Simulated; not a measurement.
Hs+, 107 electrons, occupied as [Rn] 5f14 6d4 7s1 7p2 (not the ground configuration).

All-electron calculation, Dirac Kohn-Sham, PBE, spin-unpolarised, spherical densities, finite nucleus; open shells are shared between the two j in proportion to 2j + 1; Fermi nuclear charge, rms radius 5.97 fm (estimated from 0.836 A^(1/3) + 0.57 fm). Program: a radial shooting solver on a logarithmic mesh with Libxc functionals.

Energy parts (Ry):
| part | energy |
|---|---|
| total | -85720.5685 |
| kinetic | 117688.0393 |
| electron-nucleus | -232953.6327 |
| Hartree | 30849.3137 |
| exchange-correlation | -1304.2888 |

Orbitals (lengths in bohr, moments of r in powers of bohr; <r^-3> diverges for s and p1/2):
| orbital | occ. | eigenvalue (Ry) | <r^-3> | <1/r> | small-component weight |
|---|---|---|---|---|---|
| 1s1/2 | 2 | -12751.18 | - | 169.8 | 1.88e-01 |
| 2s1/2 | 2 | -2545.832 | - | 44.90 | 4.59e-02 |
| 2p1/2 | 2 | -2476.096 | - | 45.29 | 4.64e-02 |
| 2p3/2 | 4 | -1826.962 | 64350 | 27.52 | 3.59e-02 |
| 3s1/2 | 2 | -675.3592 | - | 15.89 | 1.61e-02 |
| 3p1/2 | 2 | -641.6434 | - | 15.89 | 1.61e-02 |
| 3p3/2 | 4 | -486.0323 | 17180 | 11.16 | 1.30e-02 |
| 3d3/2 | 4 | -433.1263 | 3105 | 11.06 | 1.29e-02 |
| 3d5/2 | 6 | -405.3232 | 2133 | 10.30 | 1.22e-02 |
| 4s1/2 | 2 | -189.2004 | - | 6.783 | 6.19e-03 |
| 4p1/2 | 2 | -172.9238 | - | 6.698 | 6.11e-03 |
| 4p3/2 | 4 | -129.2609 | 4945 | 5.086 | 4.91e-03 |
| 4d3/2 | 4 | -103.8255 | 867.7 | 4.917 | 4.69e-03 |
| 4d5/2 | 6 | -96.50391 | 575.7 | 4.648 | 4.43e-03 |
| 4f5/2 | 6 | -63.04651 | 154.5 | 4.427 | 4.08e-03 |
| 4f7/2 | 8 | -60.92690 | 140.9 | 4.326 | 3.97e-03 |
| 5s1/2 | 2 | -47.69374 | - | 3.118 | 2.28e-03 |
| 5p1/2 | 2 | -40.59184 | - | 3.013 | 2.17e-03 |
| 5p3/2 | 4 | -28.49756 | 1361 | 2.387 | 1.69e-03 |
| 5d3/2 | 4 | -18.13563 | 212.0 | 2.177 | 1.46e-03 |
| 5d5/2 | 6 | -16.38999 | 137.5 | 2.066 | 1.36e-03 |
| 6s1/2 | 2 | -8.77087 | - | 1.349 | 6.25e-04 |
| 6p1/2 | 2 | -6.37535 | - | 1.234 | 5.35e-04 |
| 5f5/2 | 6 | -4.44417 | 25.09 | 1.651 | 9.13e-04 |
| 5f7/2 | 8 | -4.11351 | 22.37 | 1.606 | 8.74e-04 |
| 6p3/2 | 4 | -4.10314 | 238.5 | 0.9681 | 3.64e-04 |
| 6d3/2 | 1.6 | -1.45615 | 21.95 | 0.7119 | 1.98e-04 |
| 7s1/2 | 1 | -1.37831 | - | 0.5103 | 1.06e-04 |
| 6d5/2 | 2.4 | -1.28235 | 13.37 | 0.6651 | 1.73e-04 |
| 7p1/2 | 0.666667 | -0.87528 | - | 0.4235 | 7.23e-05 |
| 7p3/2 | 1.33333 | -0.62641 | 25.88 | 0.3376 | 4.75e-05 |

The highest occupied level is 7p3/2 at -8.523 eV. The electron density at the nucleus is 2.46e+07 e/bohr^3.

The run behind this took 0.31 s of wall time on one thread (processor not recorded).
